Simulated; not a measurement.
Two members of one family (Series AsH2X), computed with an electronic-structure code in the gas phase. Binding counts from free atoms in the multiplicity of their measured ground term, without zero-point energy. A dash marks a value that wasn't run or was left out as unsound. The structures are stationary points that may keep the symmetry of their start.

First: AsH2(SiMe3) (singlet, charge 0, PBE-D4/def2-SVP geometry).

```xyz
16

As    2.376   -0.371    0.619
H     2.731   -0.517   -0.874
H     2.628    1.151    0.566
Si    0.050   -0.077    0.096
C    -0.632   -1.772   -0.404
C    -0.815    0.534    1.666
C    -0.206    1.165   -1.311
H    -1.720   -1.706   -0.617
H    -0.489   -2.519    0.404
H    -0.131   -2.157   -1.315
H    -0.684   -0.181    2.503
H    -0.415    1.517    1.991
H    -1.905    0.655    1.488
H     0.192    2.164   -1.038
H     0.308    0.835   -2.235
H    -1.287    1.279   -1.540
```

```tsv
level	HOMO (eV)	LUMO (eV)	gap (eV)	vertical IE (eV)	vertical triplet (eV)	binding per atom (eV)
PBE-D4/def2-SVP	-5.85	-0.08	5.77	–	–	3.70
PBE-D4/def2-TZVP	-5.91	-0.37	5.54	8.77	5.26	3.69
r2SCAN-D4/def2-TZVP	-6.16	-0.06	6.11	–	5.36	3.67
PBE0-D4/def2-SVP	-6.93	0.76	7.70	–	–	3.67
PBE0-D4/def2-TZVP	-6.96	0.40	7.36	8.90	5.41	3.66
```

Second: AsH2(tBu) (singlet, charge 0, PBE-D4/def2-SVP geometry).

```csv
atom,x (Å),y (Å),z (Å)
As1,1.605,1.024,-0.835
H2,0.708,1.747,-1.862
H3,1.473,2.198,0.159
C4,0.093,-0.064,-0.020
C5,0.636,-0.673,1.281
C6,-0.247,-1.172,-1.028
C7,-1.141,0.800,0.264
H8,-0.132,-1.327,1.747
H9,1.539,-1.294,1.102
H10,0.901,0.109,2.023
H11,0.636,-1.803,-1.263
H12,-0.634,-0.758,-1.982
H13,-1.033,-1.840,-0.612
H14,-1.541,1.262,-0.661
H15,-0.914,1.615,0.982
H16,-1.951,0.177,0.707
```

What does the change do? Estimate second minus first.


```
              level  Δ HOMO (eV)  Δ LUMO (eV)  Δ gap (eV)  Δ vertical IE (eV)  Δ vertical triplet (eV)  Δ binding per atom (eV)
    PBE-D4/def2-SVP        -0.03        -0.28       -0.25                   –                        –                     0.18
   PBE-D4/def2-TZVP        -0.04        -0.24       -0.21                0.14                    -0.32                     0.16
r2SCAN-D4/def2-TZVP        -0.03        -0.26       -0.23                   –                    -0.35                     0.13
   PBE0-D4/def2-SVP        -0.05        -0.27       -0.23                   –                        –                     0.17
  PBE0-D4/def2-TZVP        -0.06        -0.19       -0.13                0.13                    -0.35                     0.14
```

Wall-clock times with 16 atoms in the input: PBE-D4/def2-SVP single point (2 runs), 1.8 to 2.4 s each; PBE0-D4/def2-SVP single point (2 runs), 2.3 to 3.5 s each; PBE-D4/def2-TZVP single point (6 runs), 3.2 to 17 s each; r2SCAN-D4/def2-TZVP single point (4 runs), 5 to 39 s each; PBE-D4/def2-SVP relaxation (2 runs), 11 s each; PBE0-D4/def2-TZVP single point (6 runs), 6.5 to 40 s each. They ran on 2 to 4 threads of AMD EPYC 7R13 or Intel Xeon Platinum 8259CL. Launch command of the longest: `dft run in.yaml --threads 2 --pin off --events-out ev --progress --plain --max-ram 31744MiB --backend cpu`. Each time covers all that its run computed. The hosts were shared with other jobs. The program was a development build.
